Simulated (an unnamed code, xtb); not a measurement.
## Two isomers of C5H5BrF2

Structure a is `F[C@@H]1C/C(=C\Br)[C@H]1F`, a singlet and structure b is `C=C/C(=C\Br)C(F)F`, a singlet. Both are isolated molecules in the gas phase, relaxed with PBE-D3(BJ)/def2-SVP; each stands in its lowest conformer found.

a (Å):

```yaml
atoms:
  - { symbol: C, position_ang: [-0.4954, 0.7535, 1.6159] }
  - { symbol: C, position_ang: [0.8172, 0.8494, 0.7929] }
  - { symbol: C, position_ang: [0.0540, 0.1883, -0.3326] }
  - { symbol: C, position_ang: [0.3500, -0.6506, -1.3318] }
  - { symbol: C, position_ang: [-1.2745, 0.5648, 0.2966] }
  - { symbol: Br, position_ang: [2.1269, -1.1193, -1.7836] }
  - { symbol: F, position_ang: [-0.8362, 1.8323, 2.3954] }
  - { symbol: F, position_ang: [-2.3052, -0.3412, 0.2540] }
  - { symbol: H, position_ang: [-0.5397, -0.1768, 2.2227] }
  - { symbol: H, position_ang: [1.0712, 1.9095, 0.5793] }
  - { symbol: H, position_ang: [1.7168, 0.3280, 1.1733] }
  - { symbol: H, position_ang: [-0.4154, -1.1397, -1.9517] }
  - { symbol: H, position_ang: [-1.6438, 1.5541, -0.0641] }
```

b (Å):

```xyz
13

C    -0.1214    2.1802    0.9406
C     0.3095    1.0242    0.3852
C    -0.5239   -0.1118    0.0025
C    -0.0801   -1.2028   -0.6730
C    -1.9809   -0.1051    0.4314
Br    1.6819   -1.4464   -1.2902
F    -2.6490    0.9323   -0.1717
F    -2.6223   -1.2612    0.0878
H     0.5966    2.9692    1.2095
H    -1.1862    2.3901    1.1212
H     1.3871    0.8922    0.1916
H    -0.7422   -2.0456   -0.9101
H    -2.0772    0.0297    1.5342
```

Quicker runs give these differences E(b) − E(a): GFN2-xTB +42.2 kJ/mol; HF/STO-3G +84.2 kJ/mol (at GFN2-xTB geometries); r2SCAN-D4/def2-SVP −39.6 kJ/mol (at GFN2-xTB geometries).

Problem. Which of the two would you expect CCSD(T)/def2-SVP + ΔMP2/def2-TZVPP electronic energies to favour?

Solution. Structure b; the calculation gives E(b) − E(a) = −39.9 kJ/mol.

Level by level:

```tsv
level	geometry	E(b) − E(a) (kJ/mol)	departure from the last row (kJ/mol)	job, with rough time for the two
GFN2-xTB	GFN2-xTB	+42.2	+82.1	optimisation
HF/STO-3G	GFN2-xTB	+84.2	+124.1	single point, 0.44 s
r2SCAN-D4/def2-SVP	GFN2-xTB	−39.6	+0.3	single point, 3.7 s
PBE-D3(BJ)/def2-SVP	PBE-D3(BJ)/def2-SVP	−28.4	+11.5	optimisation, 24 s
HF/def2-SVP	PBE-D3(BJ)/def2-SVP	−39.2	+0.7	part of the CCSD(T) run
MP2/def2-SVP	PBE-D3(BJ)/def2-SVP	−37.7	+2.2	part of the CCSD(T) run
CCSD(T)/def2-SVP	PBE-D3(BJ)/def2-SVP	−42.8	−2.9	single point
CCSD(T)/def2-SVP + ΔMP2/def2-TZVPP	PBE-D3(BJ)/def2-SVP	−39.9		single point, 2.2 min
```

As drawn, b has 1 C=C in place of 2 C–C. Structure a has a 4-membered ring, b no ring.

GFN2-xTB, HF/STO-3G put the two in the other order. The largest departure from CCSD(T)/def2-SVP + ΔMP2/def2-TZVPP is that of HF/STO-3G, 124.1 kJ/mol. The last row adds to CCSD(T) the change of the MP2 difference between the two basis sets, here +2.9 kJ/mol.

With thermal terms from frequencies at re-optimised GFN2-xTB minima (ideal gas, soft modes damped towards free rotors, one conformer each, 298.15 K, 1 atm): on the last row, ΔE + ΔZPE = −44.2, ΔH = −42.1, ΔG = −46.2 kJ/mol.

The correlated steps freeze 16 core orbitals; the filled d shell of Br is correlated, in a basis made for valence electrons. Mirror images aren't counted in ΔG. Programs: unnamed code, xtb 6.7.1; the last row on 4 threads of Arm Neoverse V2 on a shared host.

Wall-clock times with 13 atoms in the input: unnamed code (10 runs), 0.22 to 59 s each. They ran on 4 threads of Arm Neoverse V2. The machines were shared, so the times are rough. The unnamed code was a development build.
